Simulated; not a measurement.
Results of a calculation; reference values are marked as such.
All-electron atom: Sg V in [Rn] 5f14 6d2 (the NIST ground configuration).

Level of theory: Dirac Kohn-Sham, PBEsol, spin-unpolarised, spherical densities, point nucleus; open shells fill j = l - 1/2 first (a radial shooting solver on a logarithmic mesh with Libxc functionals).

Energy parts (hartree):
total: -40815.7476
kinetic: 55826.2178
electron-nucleus: -110682.4394
Hartree: 14660.1316
exchange-correlation: -619.6577

Orbitals (lengths in bohr, moments of r in powers of bohr):
1s1/2: occ. 2; eigenvalue (hartree) -6097.801; <r^4> 8.686e-08
2s1/2: occ. 2; eigenvalue (hartree) -1207.818; <r^4> 0.00001086
2p1/2: occ. 2; eigenvalue (hartree) -1168.450; <r^4> 5.911e-06
2p3/2: occ. 4; eigenvalue (hartree) -874.7382; <r^4> 0.00001510
3s1/2: occ. 2; eigenvalue (hartree) -319.1964; <r^4> 0.0003888
3p1/2: occ. 2; eigenvalue (hartree) -301.6046; <r^4> 0.0003213
3p3/2: occ. 4; eigenvalue (hartree) -231.4567; <r^4> 0.0006326
3d3/2: occ. 4; eigenvalue (hartree) -205.8130; <r^4> 0.0003855
3d5/2: occ. 6; eigenvalue (hartree) -193.0739; <r^4> 0.0004609
4s1/2: occ. 2; eigenvalue (hartree) -89.08630; <r^4> 0.007425
4p1/2: occ. 2; eigenvalue (hartree) -80.90927; <r^4> 0.007316
4p3/2: occ. 4; eigenvalue (hartree) -61.37164; <r^4> 0.01320
4d3/2: occ. 4; eigenvalue (hartree) -49.12002; <r^4> 0.01281
4d5/2: occ. 6; eigenvalue (hartree) -45.80384; <r^4> 0.01485
4f5/2: occ. 6; eigenvalue (hartree) -29.66825; <r^4> 0.01286
4f7/2: occ. 8; eigenvalue (hartree) -28.71661; <r^4> 0.01378
5s1/2: occ. 2; eigenvalue (hartree) -22.72402; <r^4> 0.1138
5p1/2: occ. 2; eigenvalue (hartree) -19.24926; <r^4> 0.1285
5p3/2: occ. 4; eigenvalue (hartree) -13.91157; <r^4> 0.2346
5d3/2: occ. 4; eigenvalue (hartree) -8.99251; <r^4> 0.3352
5d5/2: occ. 6; eigenvalue (hartree) -8.22056; <r^4> 0.3958
5f5/2: occ. 6; eigenvalue (hartree) -2.62400; <r^4> 1.314
5f7/2: occ. 8; eigenvalue (hartree) -2.48732; <r^4> 1.477
6s1/2: occ. 2; eigenvalue (hartree) -4.80384; <r^4> 2.377
6p1/2: occ. 2; eigenvalue (hartree) -3.68253; <r^4> 3.450
6p3/2: occ. 4; eigenvalue (hartree) -2.73252; <r^4> 7.218
6d3/2: occ. 2; eigenvalue (hartree) -1.51019; <r^4> 22.47
6d5/2: occ. 0; eigenvalue (hartree) -1.43205; <r^4> 26.93

The highest occupied level is 6d3/2 at -41.094 eV. The density falls to 0.001 e/bohr^3 at r = 3.33 bohr.

Timing: the calculation behind this took 0.18 s (wall time) on one thread (processor not recorded).
